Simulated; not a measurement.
Candidate structures and what became of them. Ga2H6. Multiplicity 1 throughout.

Each start was first relaxed at a cheaper level, as named. Atoms are numbered as in the pre-relaxed start A:

```xyz
8

Ga     0.0004     0.0000    -3.7183
Ga    -0.0004     0.0000     3.7183
H      1.5775     0.0000    -3.7175
H     -0.7882     1.3658    -3.7161
H     -0.7882    -1.3658    -3.7161
H      0.7882     1.3658     3.7161
H     -1.5775     0.0000     3.7175
H      0.7882    -1.3658     3.7161
```
Charge 0, spin multiplicity 1.

The numbers are results of frozen-core MP2/def2-TZVP, restricted, not measurements.

|  | start | first stationary point | final structure | point group | ΔE (kcal/mol) |
|---|---|---|---|---|---|
| A | two monomers face to face; pre-relaxed with PBE-D3(BJ)/def2-TZVP | no bound minimum reached | same bonds; against C: another conformation or arrangement | D3d | 30.0 |
| B | two intended bridges, planar ring; pre-relaxed with PBE-D3(BJ)/def2-TZVP | minimum | network as at the start; three-dimensional, 9 bonds (2 Ga with 5 neighbours, 2 H with 2 neighbours) | D2h | 0.0 |
| C | direct bond, ends eclipsed; pre-relaxed with PBE-D3(BJ)/def2-TZVP | no bound minimum reached | separated GaH3 + GaH3 (closest contact H···H 10.5 Å), [GaH3].[GaH3] | D3h | 30.0 |

ΔE is the electronic energy of the final structure above the lowest one found. Bonds are judged by distance (1.2 times the sum of covalent radii, 1.32 for bridging hydrogen, 1.5 where pieces are held stiffly; atoms across a flat four-ring of two O, N, S or halogen bridges, and doubly bridged s-block atoms, are not joined). A few starts can't show that the lowest structure is among them.
A, C: Distances between the pieces and their soft modes are only loosely converged.
